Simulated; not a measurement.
Two isomers of CH4ClFSSn: A = `C[S][SnH]([F])[Cl]`, B = `FC[S][SnH2][Cl]`.

Calculated with an electronic-structure code (gas phase, PBE0-D4/def2-TZVP geometries, no zero-point term in ΔE). CCSD(T)/CBS adds triple-zeta CCSD(T) − MP2 to the extrapolated MP2 energy (def2 sets, frozen cores). DFT in def2-TZVPP. B3LYP here is the variant with VWN-RPA as its local correlation; programs differ in this. Elements past krypton have def2 core potentials. For Sn outer-core shells are correlated without core-valence functions, which leaves a few kJ/mol of doubt a bond. One conformer a species, not always the lowest.

**Question.** Which is lower in electronic energy at CCSD(T)/CBS, and by how much? (Best estimate.)

**Answer.** The calculation gave: A, by 35.3 kcal/mol.

**Question.** Give E(B) − E(A) in kcal/mol with PBE-D4, r2SCAN-D4, CCSD(T)/def2-TZVPP, ωB97M-V, B3LYP-D4, PBE0-D4, CCSD/def2-TZVPP. (An estimate is asked.)

**Answer.** The program gave: PBE-D4 32.4, r2SCAN-D4 34.0, CCSD(T)/def2-TZVPP 32.9, ωB97M-V 32.9, B3LYP-D4 33.3, PBE0-D4 32.2, CCSD/def2-TZVPP 32.8. None reverses the order clearly.

Largest T1 diagnostic: 0.013.

Wall times of runs on species here (9 atoms): PBE-D4/def2-TZVPP single point (2 runs), 2.6 to 4.9 s each; CCSD(T)/def2-TZVPP single point (2 runs), 4 to 8 min each. They ran on 4 threads of Arm Neoverse N1 (where recorded). Some hosts were shared, and the program was a development build.
